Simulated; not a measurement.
The numbers below are computed, except where a source is named.
Sg, configuration [Rn] 5f12.5 6d5 7s2 7p0.5 (fractional occupations, a model configuration). Level of theory: scalar-relativistic Kohn-Sham, r2SCAN, spin-polarised, spherical densities, finite nucleus; open shells are filled with parallel spins first (spin-orbit coupling, left out, can overturn this in heavy ions); meta-GGA in the generalised Kohn-Sham scheme; Fermi nuclear charge, rms radius 5.97 fm (estimated from 0.836 A^(1/3) + 0.57 fm) (a radial shooting solver on a logarithmic mesh with Libxc functionals).

Normalised radial functions P(r) = r R(r), r in bohr:

r,7s up,6d down
0.001276,0.0477,0.0000
0.001497,0.0511,0.0001
0.001771,0.0545,0.0001
0.002078,0.0575,0.0001
0.002458,0.0601,0.0002
0.002885,0.0619,0.0003
0.003413,0.0627,0.0004
0.004037,0.0621,0.0007
0.004738,0.0599,0.0010
0.005604,0.0552,0.0015
0.006577,0.0483,0.0023
0.00778,0.0379,0.0034
0.009203,0.0241,0.0052
0.0108,0.0078,0.0077
0.01278,-0.0122,0.0114
0.01499,-0.0330,0.0165
0.01774,-0.0549,0.0241
0.02098,-0.0741,0.0346
0.02462,-0.0867,0.0478
0.02912,-0.0897,0.0657
0.03418,-0.0795,0.0864
0.04043,-0.0529,0.1114
0.04744,-0.0131,0.1361
0.05612,0.0383,0.1590
0.06639,0.0884,0.1723
0.07791,0.1201,0.1688
0.09216,0.1208,0.1401
0.1082,0.0814,0.0846
0.1279,0.0024,-0.0011
0.1513,-0.0914,-0.1014
0.1776,-0.1578,-0.1871
0.2101,-0.1644,-0.2348
0.2465,-0.0933,-0.2138
0.2916,0.0420,-0.1123
0.3422,0.1729,0.0417
0.4049,0.2389,0.2152
0.4789,0.1818,0.3345
0.562,0.0222,0.3458
0.6648,-0.1857,0.2307
0.7802,-0.3303,0.0236
0.9229,-0.3511,-0.2400
1.092,-0.2176,-0.4847
1.281,0.0155,-0.6516
1.516,0.2968,-0.7345
1.779,0.5264,-0.7319
2.104,0.6723,-0.6678
2.489,0.7017,-0.5661
2.921,0.6354,-0.4565
3.455,0.5037,-0.3468
4.054,0.3590,-0.2509
4.796,0.2218,-0.1650
5.628,0.1226,-0.1011
6.658,0.0566,-0.0540
7.876,0.0220,-0.0252
9.242,0.0074,-0.0107
10.93,0.0019,-0.0038
12.83,0.0004,-0.0013
15.18,0.0001,-0.0003

7s up: eigenvalue -9.505 eV, 6 radial nodes at r = 0.0116, 0.0496, 0.128, 0.278, 0.572, 1.27 bohr, <r> = 2.76 bohr, 90 % of the charge inside 4.02 bohr. 6d down (empty): eigenvalue -3.781 eV, 3 radial nodes at r = 0.128, 0.329, 0.792 bohr, <r> = 2.21 bohr, 90 % of the charge inside 3.52 bohr.

Run time: the calculation behind this took 0.26 s of wall time on one thread (processor not recorded).
